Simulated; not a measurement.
`C[N](C)[Ga]([NH2])[OH]` + H₂ → `[NH2][GaH][OH]` + dimethylamine  (hydrogenolysis of a Ga–N bond)

Isolated molecules relaxed with PBE0-D4/def2-TZVP; ΔE leaves out vibrations. CCSD(T)/CBS is the MP2 limit (def2-TZVPP, def2-QZVPP) plus CCSD(T) − MP2 in def2-TZVPP, frozen cores. This one scheme is used for every species. For Ga outer-core shells are correlated without core-valence functions, which leaves a few kJ/mol of doubt a bond. Scalar relativity is left out up to krypton. One conformer a species, not always the lowest.

```json
{"species": "`C[N](C)[Ga]([NH2])[OH]`", "MP2/def2-TZVPP energy (Eh)": "-2189.40805"}
{"species": "H₂", "MP2/def2-TZVPP energy (Eh)": "-1.16460"}
{"species": "`[NH2][GaH][OH]`", "MP2/def2-TZVPP energy (Eh)": "-2055.69256"}
{"species": "`CNC`", "MP2/def2-TZVPP energy (Eh)": "-134.87265"}
```

(1) Work out ΔE.

Largest T1 diagnostic among the species: 0.014.

## Answers

(1) ΔE = (-2055.69256) + (-134.87265) − (-2189.40805) − (-1.16460) = 0.00744 Eh = +4.7 kcal/mol. CCSD(T)/CBS gives +2.7 kcal/mol.

In def2-TZVPP, CCSD(T) changes the Hartree–Fock value by +7.7 kcal/mol (the triples alone add +1.4 kcal/mol) and MP2 changes it by +9.7 kcal/mol. The D4 term adds +3.9 kcal/mol with B3LYP and +2.2 kcal/mol with PBE0; it sums over pairs of atoms, weighted by their polarisabilities, and B3LYP, whose exchange is more repulsive, gets the larger term.

B3LYP here is the variant with VWN-RPA as its local correlation; programs differ in this.

Wall times of runs on species here (2 to 10 atoms): CCSD(T)/def2-QZVPP single point, 0.15 s; PBE0-D4/def2-TZVP vibrational analysis (3 runs), 0.15 to 67 s each. They ran on 2 threads (processor not recorded). The program was a development build.
